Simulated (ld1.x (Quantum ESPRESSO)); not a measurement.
## plutonium (Pu): one change to a TM potential, before and after

ld1.x (Quantum ESPRESSO) 7.5 input, shortened:

```
&input
   title='Pu', zed=94., rel=2, dft='PBE', iswitch=3,
   config='[Rn] 5f5 6d0 7s0 7p0', rel_dist='average'
 /
 &inputp
   pseudotype=2, tm=.true., lloc=0,
   nlcc=.false.
 /
4
6P  2  1   6.00   0.00  2.15  2.15  0.0
6D  3  2   0.00   0.00  2.40  2.40  0.0
5F  4  3   5.00   0.00  1.65  1.65  0.0
6S  1  0   2.00   0.00  2.45  2.45  0.0
 &test
   configts(1)='5f5 6s2 6p6 6d0 7s0 7p0'
 /
```

Open shells are filled in proportion to 2j + 1 (rel_dist='average').

All-electron outer shells of the reference configuration (PBE, scalar-relativistic, ld1.x):

| shell | level (eV) | outermost node (bohr) | outermost maximum (bohr) |
| --- | --- | --- | --- |
| 5p | -250.75 | 0.39 | 0.67 |
| 5d | -133.55 | 0.41 | 0.76 |
| 6s | -75.38 | 0.75 | 1.29 |
| 6p | -47.72 | 0.85 | 1.54 |
| 5f | -28.34 | 0.42 | 0.98 |
| 6d | -22.76 | 1.02 | 2.10 |
| 7s | -22.59 | 1.64 | 2.95 |
| 7p | -16.31 | 2.02 | 3.65 |

Change: wave 5f (bound): rc 1.65 bohr becomes 5f (bound): rc 1.04 bohr.

Cutoffs: the cutoffs (Ry, on a coarse ladder) from which the occupation-weighted sum of valence levels, in a spherical-Bessel basis at the reference potential, stays within 10 and 1 mRy of its value at 400 Ry; they do not see the model core or the augmentation charge, which bear on the density cutoff. Errors are all-electron minus pseudo energies relative to the spin-unpolarised reference configuration.

What does the change do?

The potential gets harder (100 Ry and 120 Ry → 180 Ry and 200 Ry); both files keep a bound ghost (p); the errors of the 6 common tests hardly move. A smaller radius makes the pseudo-wave follow the all-electron one further in, where it bends more sharply, so more plane waves are needed.

```tsv
quantity	base	changed
cutoff, loose	100 Ry	180 Ry
cutoff, tight	120 Ry	200 Ry
loose cutoff by channel (10 mRy a level)	p 21 Ry, f 90 Ry, s 15 Ry	p 21 Ry, f 140 Ry, s 15 Ry
bound ghosts	p1/2	p1/2
tests counted (converged, no solver errors)	6 of 7	6 of 7
error for 5f6 6s2 6p6 6d0 7s1 7p0, meV [ΔE -33.16 eV]	+2762	+2747
error for 5f6 6s2 6p6 6d0 7s0 7p0, meV [ΔE -21.43 eV]	+146	+134
error for 5f6 6s2 6p6 6d0 7s1 7p1, meV [ΔE -36.55 eV]	+3067	+3055
error for 5f6 6s2 6p6 6d0.5 7s1.5 7p0, meV [ΔE -38.24 eV]	+3219	+3205
error for 5f5 6s2 6p6 6d0 7s2 7p0, meV [ΔE -32.52 eV]	+6696	+6675
error for 5f6 6s2 6p6 6d0 7s0 7p2, meV [ΔE -33.40 eV]	+1711	+1702
s: phases at 2.65 bohr within 0.05 rad from the reference energy up to (Ry; the scan ends near 5)	-3.6	-3.6
p1/2: phases at 2.65 bohr within 0.05 rad from the reference energy up to (Ry; the scan ends near 5)	-3.4	-3.4
p3/2: phases at 2.65 bohr within 0.05 rad from the reference energy up to (Ry; the scan ends near 5)	-1.3	-1.3
d3/2: phases at 2.65 bohr within 0.05 rad from the reference energy up to (Ry; the scan ends near 5)	1.0	1.0
d5/2: phases at 2.65 bohr within 0.05 rad from the reference energy up to (Ry; the scan ends near 5)	1.1	1.1
f5/2: phases at 2.65 bohr within 0.05 rad from the reference energy up to (Ry; the scan ends near 5)	-1.0	-1.0
f7/2: phases at 2.65 bohr within 0.05 rad from the reference energy up to (Ry; the scan ends near 5)	-0.9	-0.9
```

Base: Tests not counted: 5f6 6s2 6p6 6d0 7s2 7p0 (solver errors, printed error +5.0 eV). These tests converged, but a pseudo level misses the all-electron one widely, so the file describes the atom poorly there or has found another state: 5f6 6s2 6p6 6d0 7s1 7p0: 7s by 2.0 eV; 5f6 6s2 6p6 6d0 7s0 7p0: empty 7s by 3.3 eV; 5f6 6s2 6p6 6d0 7s1 7p1: 5f by 1.5 eV; 5f6 6s2 6p6 6d0.5 7s1.5 7p0: 7s by 1.4 eV; 5f5 6s2 6p6 6d0 7s2 7p0: 5f by 3.1 eV; 5f6 6s2 6p6 6d0 7s0 7p2: 7p by 1.7 eV. Changed file: Tests not counted: 5f6 6s2 6p6 6d0 7s2 7p0 (solver errors, printed error +4.9 eV). These tests converged, but a pseudo level misses the all-electron one widely, so the file describes the atom poorly there or has found another state: 5f6 6s2 6p6 6d0 7s1 7p0: 7s by 2.0 eV; 5f6 6s2 6p6 6d0 7s0 7p0: empty 7s by 3.3 eV; 5f6 6s2 6p6 6d0 7s1 7p1: 5f by 1.5 eV; 5f6 6s2 6p6 6d0.5 7s1.5 7p0: 7s by 1.4 eV; 5f5 6s2 6p6 6d0 7s2 7p0: 5f by 3.1 eV; 5f6 6s2 6p6 6d0 7s0 7p2: 7p by 1.7 eV. A true bound ghost makes a file unfit for plane-wave use even where its test errors are small: the radial tests pick states by their node count and pass the ghost by. Where a test does run into it, the solver fails or the error is huge.

The phases are scanned on a grid, which can step over a narrow ghost, so a range of agreement may be shorter than given.

Cost: of two timed runs behind this, the shorter took 4.8 s of wall time and the longer 7.4 s, on one thread (processor not recorded).
